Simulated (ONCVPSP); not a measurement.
# An odd input for ONCVPSP 4.0.1 (promethium)

Command:

```bash
oncvpspr.x < Pm.dat > Pm.out
```

Input:

```
# ATOM AND REFERENCE CONFIGURATION
# atsym  z   nc   nv     iexc    psfile
  Pm 61.00   11    2  -001012      upf
#
#   n    l    f
    1    0    2.00
    2    0    2.00
    2    1    6.00
    3    0    2.00
    3    1    6.00
    3    2   10.00
    4    0    2.00
    4    1    6.00
    4    2   10.00
    5    0    2.00
    5    1    6.00
    4    3    5.00
    6    0    2.00
#
# PSEUDOPOTENTIAL AND OPTIMIZATION
# lmax
    3
#
#   l,   rc,      ep,       ncon, nbas, qcut
    0    3.50    0.00    4    8    1.50
    1    3.65    0.18    3    7    2.50
    2    3.20    0.02    3    7    2.60
    3    1.40    0.00    4    9   14.30
#
# LOCAL POTENTIAL
# lloc, lpopt,  rc(5),   dvloc0
    4    5    1.05    0.00
#
# VANDERBILT-KLEINMAN-BYLANDER PROJECTORs
# l, nproj, debl
    0    2   40.00
    1    2    2.80
    2    2    0.40
    3    2    0.50
#
# MODEL CORE CHARGE
# icmod, fcfact, rcfact
    0    0.00    0.00
#
# LOG DERIVATIVE ANALYSIS
# epsh1, epsh2, depsh
   -2.00    5.00    0.02
#
# OUTPUT GRID
# rlmax, drl
    6.00    0.01
#
# TEST CONFIGURATIONS
# ncnf
    4
# nvcnf
#   n    l    f
    2
    4    3    5.00
    6    0    1.00
#
    2
    4    3    5.00
    6    0    0.00
#
    2
    4    3    4.00
    6    0    0.00
#
    2
    4    3    5.00
    6    0    1.50
#
```

Output:

```
ONCVPSP  (Optimized Norm-Conservinng Vanderbilt PSeudopotential)
relativistic version 4.0.1

#   n    l    f        energy (Ha)
    1    0    2.00    -1.6514024D+03
    2    0    2.00    -2.6841377D+02
    2    1    6.00    -2.3371498D+02    -2.5427854D+02
    3    0    2.00    -5.8512371D+01
    3    1    6.00    -4.8308316D+01    -5.2441238D+01
    3    2   10.00    -3.6824824D+01    -3.7721421D+01
    4    0    2.00    -1.1616317D+01
    4    1    6.00    -8.3995171D+00    -9.3073736D+00
    4    2   10.00    -4.4350302D+00    -4.5963273D+00
    5    0    2.00    -1.5408739D+00
    5    1    6.00    -7.9965431D-01    -9.2155995D-01
    4    3    5.00    -7.8587907D-02    -9.5911167D-02
    6    0    2.00    -1.3516144D-01

Reference configufation results
  iterations    33
  all-electron total energy (Ha)   -1.00200663D+04

Begin loop to  construct optimized pseudo wave functions
and semi-local pseudopoentials for all angular momenta
Fortran runtime error: Missing comma between descriptors
```

Q: This input was made by a single change from one that runs to its end. What was changed?

A: The change: debl of l = 0 set to 40.00 Ha. The program stops during the generation: "Fortran runtime error: Missing comma between descriptors".

Of two timed runs behind this (1 unconverged or failed), the shorter lasted 0.42 s of wall time and the longer 11 s, on one thread (processor not recorded).
